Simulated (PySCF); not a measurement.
Ligand exchange on a metal centre used in film growth or etching (Hf N(CH3)2-H). All species are isolated molecules in the gas phase. One relaxed conformer stands for each flexible species; it need not be the lowest.

Method: PBE-D3(BJ)/def2-TZVP // r2SCAN-D4/def2-SVP in PySCF. 

```tsv
species	HOMO (eV)	LUMO (eV)
0 of 4 N(CH3)2 replaced by H ([Hf(N(CH3)2)4])	-4.53	?
2 of 4 N(CH3)2 replaced by H ([Hf(N(CH3)2)2(H)2])	-5.36	-1.55
3 of 4 N(CH3)2 replaced by H	-5.83	-2.35
4 of 4 N(CH3)2 replaced by H ([Hf(H)4])	?	-3.07
```

### Question
Complete the blanks.

### Answer

- 0 of 4 N(CH3)2 replaced by H ([Hf(N(CH3)2)4]), LUMO (eV): -0.54
- 4 of 4 N(CH3)2 replaced by H ([Hf(H)4]), HOMO (eV): -7.12
